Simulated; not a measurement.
Consider the redistribution: `C[O][In]([F])[F]` + `[NH2][Zn][CH2]F` → `C[O][In]([NH2])[F]` + `F[CH2][Zn][F]`.

Calculated with an electronic-structure code (gas phase, PBE0-D4/def2-TZVP geometries, no zero-point term in ΔE). CCSD(T)/CBS is the MP2 limit (def2-TZVPP, def2-QZVPP) plus CCSD(T) − MP2 in def2-TZVPP, frozen cores. Functionals use def2-TZVPP. Elements past krypton have def2 core potentials. For In outer-core shells are correlated without core-valence functions, which leaves a few kJ/mol of doubt a bond. Scalar relativity is left out up to krypton. Each species was taken in one conformer, which may not be the lowest.

```
      level  ΔE (kcal/mol)
       BLYP           -7.5
HF/def2-SVP           -9.0
```

(1) What does CCSD(T)/CBS give? (Best estimate.)

Largest T1 diagnostic among the species: 0.017.

Answers

(1) The calculation gave: -9.1 kcal/mol. The listed levels differ from it by 1.6, 0.1 kcal/mol.

Leaving LDA and LC-ωPBE aside and taking each functional with its dispersion term where it has one, the values, not all of them listed here, spread over 1.6 kcal/mol, from BHLYP-D4 to revPBE-D4. LDA lies −1.0 kcal/mol from PBE without D4. From BLYP to BHLYP (50 % exact exchange), in def2-TZVPP and without D4, ΔE moves by −1.2 kcal/mol. At CCSD(T), def2-SVP lies +0.9 kcal/mol from the extrapolated value and def2-TZVPP +0.6 kcal/mol.

Wall-clock times of runs on species here (6 to 10 atoms): revPBE-D4/def2-TZVPP single point (4 runs), 2.1 to 2.7 s each on 2 to 4 threads; CCSD(T)/def2-TZVPP single point (2 runs), 8.5 s to 4.8 min each on 2 to 4 threads, plus one NVIDIA H100 GPU for one of the runs. They ran on various AMD EPYC and Arm Neoverse processors (where recorded). Some hosts and some GPUs were shared with other jobs. The program was a development build.
